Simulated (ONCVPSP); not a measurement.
Which change was made? (U, ONCV)

* Element: U (Z = 92)
* Generator: ONCVPSP 4.0.1
* Type: optimised norm-conserving Vanderbilt (ONCV)
* Functional: PBE
* Relativity: scalar-relativistic
* Frozen core: [Xe] 4f14 5d10
* Valence charge: 14
* Reference configuration: 5f3 6s2 6p6 6d1 7s1 (charge +1)
* Partial waves: 6s+7s: rc 2.05 bohr, ncon 4, nbas 7, qcut 5.1 1/bohr, 2 projectors; 6p: rc 2.50 bohr, ncon 4, nbas 8, qcut 6.9 1/bohr, 2 projectors, debl 3.1 Ha; 6d: rc 4.00 bohr, ncon 4, nbas 9, qcut 3.4 1/bohr, 2 projectors, debl 2.2 Ha; 5f: rc 2.00 bohr, ncon 3, nbas 7, qcut 7.9 1/bohr, 1 projector
* Local potential: polynomial inside 1.60 bohr (lpopt 3, dvloc0 4 Ha)
* Core correction: Teter function, fcfact 3.75, rcfact 1.6

Cutoffs, loose and tight: the cutoffs (Ha) at which the residual kinetic energy of the hardest occupied pseudo-wave falls to 1 and 0.1 mHa per electron. They do not see the model core or the augmentation charge, which bear on the density cutoff. Test errors are all-electron minus pseudo excitation energies from the reference, over the configurations 5f3 6s2 6p6 6d1 7s2; 5f3 6s2 6p6 6d1 7s0; 5f3 6s2 6p6 6d0 7s0; 5f3 6s2 6p6 6d1 7s1 7p1; variants that change the core or the reference have their own tests.

The base gives: outcome: generated; cutoff, loose: 26 Ha; cutoff, tight: 29 Ha; bound ghosts: none; GHOST(+) flags above zero: s, d; largest test error (meV): -18.

(1) After one change the result is: outcome: generated; cutoff, loose: 26 Ha; cutoff, tight: 29 Ha; bound ghosts: none; GHOST(+) flags above zero: s, d; largest test error (meV): -44. Which change was it?
A. core correction Teter function, fcfact 6.4, rcfact 1.6
B. local potential polynomial inside 1.30 bohr (lpopt 5, dvloc0 4 Ha)
C. p: rc 3.02

Answers

(1) A. The others give: local potential polynomial inside 1.30 bohr (lpopt 5, dvloc0 4 Ha) → outcome: failed: oncvpsp: lschvkbb ERROR 1 0 100 | p: rc 3.02 → outcome: generated, projector energies reset by the program; cutoff, loose: 26 Ha; cutoff, tight: 29 Ha; bound ghosts: none; GHOST(+) flags above zero: s, d; largest test error (meV): -17.

Run times: 4 timed runs behind this (1 unconverged or failed) lasted 3.8 to 12 s of wall time each, on one thread (processor not recorded).
